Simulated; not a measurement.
The same molecule with X = B, Al, Ga. PBE0-D4/def2-TZVP geometries, multiplicity 1. Each molecule was computed in one conformer, which needn't be the lowest.

Scalar relativity is left out up to krypton.

```json
{"X": "B", "molecule": "`COB(C)F`", "mean X–C bond length / Å": "1.569", "mean X–F bond length / Å": "1.335", "mean X–O bond length / Å": "1.348", "LUMO energy (ωB97M-V/def2-TZVPP) / eV": "2.06", "LUMO energy (B3LYP/def2-TZVPP) / eV": "0.49", "HOMO energy (B3LYP/def2-TZVPP) / eV": "-8.77"}
{"X": "Al", "molecule": "`C[O][Al]([CH3])[F]`", "mean X–C bond length / Å": "1.930", "mean X–F bond length / Å": "1.654", "mean X–O bond length / Å": "1.678", "LUMO energy (ωB97M-V/def2-TZVPP) / eV": "1.31", "LUMO energy (B3LYP/def2-TZVPP) / eV": "-0.48", "HOMO energy (B3LYP/def2-TZVPP) / eV": "-8.01"}
```

Q: Give the row for X = Ga, `C[O][Ga]([CH3])[F]`. (Best estimate.)

A: the program gave:
```
 X              molecule  mean X–C bond length / Å  mean X–F bond length / Å  mean X–O bond length / Å  LUMO energy (ωB97M-V/def2-TZVPP) / eV  LUMO energy (B3LYP/def2-TZVPP) / eV  HOMO energy (B3LYP/def2-TZVPP) / eV
Ga  `C[O][Ga]([CH3])[F]`                     1.944                     1.752                     1.773                                   1.29                                -0.71                                -7.79
```

From B to Ga the mean X–C bond length rises at each step, by 0.375 Å in all; the mean X–F bond length rises at each step, by 0.417 Å in all; the mean X–O bond length rises at each step, by 0.425 Å in all; the LUMO energy (ωB97M-V/def2-TZVPP) falls at each step, by 0.77 eV in all; the LUMO energy (B3LYP/def2-TZVPP) falls at each step, by 1.20 eV in all; the HOMO energy (B3LYP/def2-TZVPP) rises at each step, by 0.98 eV in all.

B3LYP here is the variant with VWN-RPA as its local correlation; programs differ in this.

Positive LUMOs are unbound, so they and the gaps depend on the basis.

Wall-clock times of runs on species here (11 atoms): PBE0-D4/def2-TZVPP single point (3 runs), 1.9 to 6 s each on 2 to 4 threads; B97M-V/def2-TZVPP single point (3 runs), 6.5 to 14 s each on 2 to 4 threads; PBE0-D4/def2-TZVP relaxation (3 runs), 8 to 46 s each on 2 to 4 threads, plus one NVIDIA H100 GPU for one of the runs; PBE0-D4/def2-TZVP vibrational analysis (3 runs), 88 s to 2.1 min each on 2 to 4 threads, plus one NVIDIA H100 GPU for one of the runs. They ran on various AMD EPYC and Arm Neoverse processors. The hosts and some GPUs were shared, so the times are rough. The program was a development build.
